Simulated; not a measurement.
Results of a calculation; reference values are marked as such.
Pm2+, configuration [Xe] 4f5 (the NIST ground configuration).

Code: a radial shooting solver on a logarithmic mesh with Libxc functionals. Model: scalar-relativistic Kohn-Sham, PBE, spin-unpolarised, spherical densities, finite nucleus; Fermi nuclear charge, rms radius 4.962 fm.

Energy parts (eV):
total: -272640.60
kinetic: 290765.79
electron-nucleus: -662131.25
Hartree: 104938.34
exchange-correlation: -6213.49

Orbitals (lengths in bohr, moments of r in powers of bohr; r(90%) holds 90 % of the orbital's charge):
| orbital | occ. | eigenvalue (eV) | r(90%) |
|---|---|---|---|
| 1s | 2 | -45030.95 | 0.0419 |
| 2s | 2 | -7332.603 | 0.153 |
| 2p | 6 | -6550.049 | 0.142 |
| 3s | 2 | -1609.133 | 0.382 |
| 3p | 6 | -1363.359 | 0.387 |
| 3d | 10 | -1026.412 | 0.369 |
| 4s | 2 | -330.3616 | 0.852 |
| 4p | 6 | -249.7197 | 0.913 |
| 4d | 10 | -135.7977 | 1.04 |
| 4f | 5 | -15.1915 | 1.83 |
| 5s | 2 | -55.0424 | 2.07 |
| 5p | 6 | -35.7742 | 2.46 |
| 5d | 0 | -13.6043 | 3.95 |
| 6s | 0 | -13.5872 | 5.14 |
| 6p | 0 | -9.7178 | 6.26 |

The highest occupied level is 4f at -15.191 eV. For comparison, the ionisation energy in NIST's Atomic Spectra Database is 22.4 eV (semi-empirical). In exact Kohn-Sham theory the highest level is minus the ionisation energy, but local and semilocal functionals leave it too shallow, through self-interaction and a potential that decays too fast; potentials with the right tail come closer. The electron density at the nucleus is 5.138e+05 e/bohr^3 (large components only). The density falls to 0.001 e/bohr^3 at r = 3.56 bohr. Summed over all electrons, <r^2> = 41.44 bohr^2, which gives a Langevin (diamagnetic) susceptibility term of -32.8 x 10^-6 cm^3/mol.

Beside tabulated values, note that spin-unpolarised runs miss the spin-polarisation part of the exchange energy of open shells.

The run behind this took 0.15 s of wall time on one thread (processor not recorded).
